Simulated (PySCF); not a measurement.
Compound: cyclo-(H2SnNMe)2, C₂H₁₀N₂Sn₂.
Cartesian coordinates in Å at the PBE0-D3(BJ)/def2-SVP level; atoms count from 1:
```
atom  x, y, z in Å
Sn1    1.3611   -0.0168    0.7135
H2     2.1249    1.4931    1.0650
H3     2.3389   -1.3207    1.2684
N4    -0.6236   -0.1527    1.2099
C5    -1.2829    0.1037    2.4617
Sn6   -1.3640   -0.1288   -0.7010
H7    -2.2854   -1.5167   -1.1365
H8    -2.1942    1.3080   -1.1837
N9     0.6251   -0.2282   -1.1881
C10    1.2790   -0.0412   -2.4546
H11   -0.7135   -0.3142    3.3122
H12   -2.2749   -0.3823    2.5047
H13   -1.4469    1.1782    2.6886
H14    2.2901   -0.4883   -2.4589
H15    1.4007    1.0185   -2.7629
H16    0.7313   -0.5456   -3.2718
```

The closed-shell ground state was solved at several levels (PySCF, density fitting, gas phase). Atoms past krypton carry effective core potentials; spin–orbit coupling is left out.

| level | basis functions | total energy (Eh) | HOMO (eV) | LUMO (eV) | gap (eV) | dipole (D) |
| --- | --- | --- | --- | --- | --- | --- |
| B3LYP/def2-SVPD | 224 | -620.2720 | -5.70 | -1.27 | 4.43 | 0.36 |
| PBE0/pcSseg-1 (def2-TZVP on Sn) | 218 | -620.0400 | -5.85 | -0.99 | 4.86 | 0.40 |

Q: Estimate the row for B3LYP/pcSseg-1 (def2-TZVP on Sn), a basis of 218 functions; the other rows only guide the guess.

A: Total energy -620.4087 Eh, HOMO -5.62 eV, LUMO -1.22 eV, gap 4.40 eV, dipole 0.38 D.

Q: Over all these levels, which gives the widest orbital gap and which the narrowest?

A: PBE0/pcSseg-1 (def2-TZVP on Sn) (global hybrid, 25 % exact exchange) has the widest, 4.86 eV, and B3LYP/pcSseg-1 (def2-TZVP on Sn) (global hybrid, 20 % exact exchange) the narrowest, 4.40 eV. The two share the basis. From the narrowest to the widest the HOMO moves by -0.23 eV and the LUMO by +0.23 eV.

Q: How far do the dipole and the HOMO energy spread over the levels?

A: The dipole runs from 0.36 to 0.40 D (mean 0.38 D) and the HOMO from -5.85 to -5.62 eV.

One conformer stands for the species.

Wall-clock times with 16 atoms in the input: B3LYP/pcSseg-1 Sn:def2-TZVP NMR shielding, 45 s; PBE0/pcSseg-1 Sn:def2-TZVP NMR shielding, 71 s; TDDFT B3LYP/def2-SVPD, 3.4 min. They ran on one thread of Arm Neoverse V1. Each time covers all that its run computed. The hosts were shared, so the times are rough.
